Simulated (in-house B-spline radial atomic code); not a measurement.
The numbers below are computed, except where a source is named.
## C6 from the polarisability at imaginary frequency: Lv V (Lv4+)

LDA exchange-only linear response of the closed shell [Rn] 5f14 6d10 7s2, from an all-electron radial atomic-structure program (B-spline basis); scalar-relativistic (spin-free one-electron X2C), finite nucleus, no spin-orbit coupling; shells from n = 5 respond.

The dispersion coefficient of two like species is C6 = (3/π) ∫ α(iu)² du from 0 to ∞.

| u (hartree) | α(iu) (bohr³) |
| --- | --- |
| 0 | 7.31 |
| 0.335 | 6.726 |
| 0.783 | 5.2 |
| 1.34 | 3.689 |
| 2.24 | 2.283 |
| 3.35 | 1.427 |
| 5.03 | 0.8372 |
| 7.83 | 0.4472 |
| 11.2 | 0.2596 |
| 16.8 | 0.1341 |
| 28 | 0.05521 |
| 55.9 | 0.01568 |

Problem. Fit one oscillator, α(iu) = α(0)/(1 + u²/ω²), through u = 5.03 and estimate C6.

Solution. From α(0)/α(iu) − 1 = 7.31/0.8372 − 1 = 7.7315, ω = u/√7.7315 = 1.8090 hartree (49.2 eV). London's formula gives C6 = (3/4) α(0)² ω = 0.75 × 7.31² × 1.8090 = 72.5 hartree·bohr⁶, and the oscillator holds f = α(0) ω² = 23.92 electrons, of a sum of oscillator strengths of 58.0.

Problem. How does that compare with the full integral?

Solution. The program's quadrature over all excitations gives C6 = 56.43, so the single oscillator is off by +28.5 %. At the last point the fit gives α = 0.00765 against 0.0157: higher excitations, and deeper shells where there are any, keep the true curve higher at large u.

Time and hardware: the calculation behind this took 1.6 s on one thread of Intel Xeon 6975P-C (Granite Rapids). The host was shared with other jobs, which can slow a run.
